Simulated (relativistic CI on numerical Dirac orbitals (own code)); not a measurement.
Method of calculation: Dirac-Coulomb-Breit CI, separate exchange-only KLI orbitals for each configuration, model QED (radiative potential, 1s self-energy scaled to tabulated hydrogen-like ionisation energies), unscaled Slater integrals (own radial code, finite nucleus).

The strongest absorption lines from the ground level of an ion, among the configurations computed and to levels below about 2000 eV (vacuum wavelength in nm, gf): 1.0909 (0.44), 1.1061 (0.88), 1.1147 (1.5), 1.1260 (1.4), 1.2023 (0.11), 1.2277 (0.36), 2.4980 (0.78), 2.6150 (0.2).

**Question.** Which ion is it?
A. Fr⁷¹⁺
B. Tl⁶⁵⁺
C. Fr⁷³⁺
D. Re⁵⁹⁺

**Answer.** A. Fr⁷¹⁺ has 16 electrons and the ground level 3s2.3p4 3P_2; the strongest line goes to 3s2.3p3.3d 3D°_2. The pattern of lines fixes the number of electrons, and along that sequence the line energies rise steadily with the charge (about as its square where n changes within one kind of shell, about linearly where n is kept but much faster in heavy ions where fine structure, which grows about as Z⁴, sets the gap, and irregularly where shells cross), which fixes Z. Configurations outside the model, such as inner-shell arrays, can give stronger lines. At this charge energies of transitions that change n are usually good to better than 1 %, and those within a shell (Δn = 0) to a few per cent.

LS names give the leading component of a level, which can be under half, so a name can repeat, a term be missing and a line seem to break the LS rules.

Time and hardware: the calculation behind this took 1.9 s of wall time on one thread of Arm Neoverse V2. The host was shared with other jobs, which can slow a run.
